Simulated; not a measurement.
Reaction (formal exchange of groups at the Si–Al bond): `C[SiH]([AlH2])O[SiH3]` + `C=COC=C` → `C=C[SiH](C)O[SiH3]` + `C=C[O][AlH2]`

Isolated molecules relaxed with PBE0-D4/def2-TZVP; ΔE leaves out vibrations. CCSD(T)/CBS adds triple-zeta CCSD(T) − MP2 to the extrapolated MP2 energy (def2 sets, frozen cores). DFT in def2-TZVPP. B3LYP here is the variant with VWN-RPA as its local correlation; programs differ in this. One conformer a species, not always the lowest.

```
             level  ΔE (eV)  difference from CCSD(T)/CBS
         r2SCAN-D4    -2.20                         0.11
          B3LYP-D4    -2.24                         0.07
            B2PLYP    -2.30                         0.01
            r2SCAN    -2.20                         0.11
   CCSD/def2-TZVPP    -2.30                         0.01
CCSD(T)/def2-TZVPP    -2.28                         0.03
     HF/def2-QZVPP    -2.40                        -0.09
SCS-MP2/def2-QZVPP    -2.41                        -0.10
      HF/CBS(def2)    -2.40                        -0.09
    CCSD/CBS(def2)    -2.34                        -0.03
       CCSD(T)/CBS    -2.31                            0
```

Largest T1 diagnostic among the species: 0.013.

The D4 term adds −0.04 eV with B3LYP and −0.02 eV with PBE0; it sums over pairs of atoms, weighted by their polarisabilities, and B3LYP, whose exchange is more repulsive, gets the larger term. From PBE to PBE0 (25 % exact exchange), in def2-TZVPP and without D4, ΔE moves by −0.10 eV.

CCSD(T)/CBS has its own doubt, a few kJ/mol and more with outer-core shells, so smaller differences from it don't rank the levels.

Wall times of runs on species here (9 to 16 atoms): PBE0-D4/def2-TZVPP single point (4 runs), 1.1 to 8 s each on 2 to 4 threads, plus one NVIDIA H100 GPU for one of the runs; PBE0-D4/def2-TZVP vibrational analysis (3 runs), 62 s to 7.6 min each on 2 to 4 threads, plus one NVIDIA H100 GPU for one of the runs. They ran on various Arm Neoverse and Intel Xeon processors (where recorded). Some hosts and some GPUs were shared with other jobs. The program was a development build.
